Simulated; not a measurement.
Values are calculated unless marked as measured or tabulated.
Species: the neodymium ion Nd4+. Configuration: [Xe] 4f2 (the NIST ground configuration). Code: a radial shooting solver on a logarithmic mesh with Libxc functionals. Model: non-relativistic Kohn-Sham, SOGGA, spin-unpolarised, spherical densities, point nucleus; relativity is left out, which matters for an element this heavy.

Unscreened Slater integrals over Kohn-Sham orbitals (eV). Empty in this configuration: 5d.

integral,value
"F0(4f,4f)",28.883
"F2(4f,4f)",13.931
"F4(4f,4f)",8.7808
"F6(4f,4f)",6.3285
"F0(4f,5p)",18.329
"F2(4f,5p)",6.3836
"G2(4f,5p)",3.0405
"G4(4f,5p)",2.4361
"F0(4f,5s)",19.660
"G3(4f,5s)",3.2945
"F0(4f,4d)",31.597
"F2(4f,4d)",15.340
"F4(4f,4d)",9.8346
"G1(4f,4d)",18.076
"G3(4f,4d)",11.399
"G5(4f,4d)",8.0740
"F0(4f,5d)",15.133
"F2(4f,5d)",4.2994
"F4(4f,5d)",2.1777
"G1(4f,5d)",1.8589
"G3(4f,5d)",1.6218
"G5(4f,5d)",1.2682
"F0(5p,5p)",15.282
"F2(5p,5p)",8.3239
"F0(5p,5s)",15.933
"G1(5p,5s)",11.006
"F0(5p,4d)",18.989
"F2(5p,4d)",5.5052
"G1(5p,4d)",1.5212
"G3(5p,4d)",1.5054
"F0(5p,5d)",13.379
"F2(5p,5d)",6.8950
"G1(5p,5d)",8.3783
"G3(5p,5d)",5.2559
"F0(5s,5s)",16.701
"F0(5s,4d)",20.468
"G2(5s,4d)",1.9766
"F0(5s,5d)",13.770
"G2(5s,5d)",5.9741
"F0(4d,4d)",35.218
"F2(4d,4d)",17.972
"F4(4d,4d)",12.043
"F0(4d,5d)",15.524
"F2(4d,5d)",3.5255
"F4(4d,5d)",1.5554
"G0(4d,5d)",0.80255
"G2(4d,5d)",0.97447
"G4(4d,5d)",0.80973
"F0(5d,5d)",12.124
"F2(5d,5d)",6.5008
"F4(5d,5d)",4.3897

Derived for the open shells (J is the average intra-shell exchange parameter used in DFT+U). 4f: F4/F2 = 0.630, F6/F2 = 0.454, J = (286 F2 + 195 F4 + 250 F6)/6435 = 1.131 eV.

The calculation behind this took 0.16 s (wall time) on one thread of Arm Neoverse N1. The host was shared with other jobs, which can slow a run.
